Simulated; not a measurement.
Species: the lead ion Pb3+. Configuration: [Xe] 4f14 5d10 6s1. Method: Dirac Kohn-Sham, Wu-Cohen GGA, spin-unpolarised, spherical densities, point nucleus; computed with a radial shooting solver on a logarithmic mesh with Libxc functionals.

Unscreened Slater integrals over Kohn-Sham orbitals (eV). Large and small components are both included.

integral          value
F0(6s1/2,6s1/2)  11.738
F0(6s1/2,5d5/2)  13.712
G2(6s1/2,5d5/2)  3.1352
F0(6s1/2,5d3/2)  13.804
G2(6s1/2,5d3/2)  2.8758
F0(6s1/2,5p3/2)  14.319
G1(6s1/2,5p3/2)  1.2894
F0(5d5/2,5d5/2)  18.968
F2(5d5/2,5d5/2)  9.9291
F4(5d5/2,5d5/2)  6.6293
F0(5d5/2,5d3/2)  19.275
F2(5d5/2,5d3/2)  10.082
G2(5d5/2,5d3/2)  10.065
G4(5d5/2,5d3/2)  6.7241
F0(5d5/2,5p3/2)  21.130
F2(5d5/2,5p3/2)  10.724
G1(5d5/2,5p3/2)  13.172
G3(5d5/2,5p3/2)  8.1921
F0(5d3/2,5d3/2)  19.601
F2(5d3/2,5d3/2)  10.263
F0(5d3/2,5p3/2)  21.578
F2(5d3/2,5p3/2)  11.085
G1(5d3/2,5p3/2)  13.815
G3(5d3/2,5p3/2)  8.5961
F0(5p3/2,5p3/2)  24.384
F2(5p3/2,5p3/2)  13.142

Cost: the run behind this took 0.16 s of wall time on one thread (processor not recorded).
